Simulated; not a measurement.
```yaml
crystal:
  periodic: [false, false, false]
  atoms:
    - {symbol: Co, position_ang: [-0.077390, 0.329689, -0.867771]}
    - {symbol: C, position_ang: [1.202557, 0.004745, 1.036447]}
    - {symbol: C, position_ang: [0.326497, -1.112055, 0.833589]}
    - {symbol: C, position_ang: [-1.023521, -0.640712, 0.946227]}
    - {symbol: C, position_ang: [-0.984096, 0.776124, 1.106081]}
    - {symbol: C, position_ang: [0.399908, 1.175930, 1.151334]}
    - {symbol: H, position_ang: [2.298845, -0.024734, 1.010618]}
    - {symbol: H, position_ang: [0.633846, -2.155577, 0.694193]}
    - {symbol: H, position_ang: [-1.928277, -1.255403, 0.863550]}
    - {symbol: H, position_ang: [-1.852166, 1.438444, 1.212574]}
    - {symbol: H, position_ang: [0.770025, 2.199525, 1.290942]}
    - {symbol: C, position_ang: [1.391929, 0.308778, -1.938326]}
    - {symbol: O, position_ang: [2.283807, 0.154598, -2.665350]}
    - {symbol: C, position_ang: [-1.360427, -0.321466, -1.977063]}
    - {symbol: O, position_ang: [-2.081517, -0.877886, -2.697045]}
basis:
  gaussian: {orbitals: def2-TZVP, initial_orbitals: start.molden}
magnetization: {spin_polarized: true, initial_magnetization: 2}
hamiltonian: {xc: {name: wB97M-V}}
scf: {omitted_lower_state_checks: [starts]}
output: {orbitals: {seedname: orbitals}}
```

The file start.molden holds the orbitals of an earlier run on this structure, at another level or in another basis.

```sh
$ dft run in.yaml --threads 4 --pin off --events-out ev --progress --plain --max-ram 4787MiB
```

(1) Does this run fit into the memory that it is given?

Answers

(1) No. It has 354 basis functions, and the program plans for 6 GiB where 5 GiB are given.

Time and hardware: the wB97M-V/def2-TZVP single point behind this (15 atoms in its input) lasted 6.5 s of wall time on 4 threads of Arm Neoverse V2. The host was shared, so the time is rough. The program was a development build.
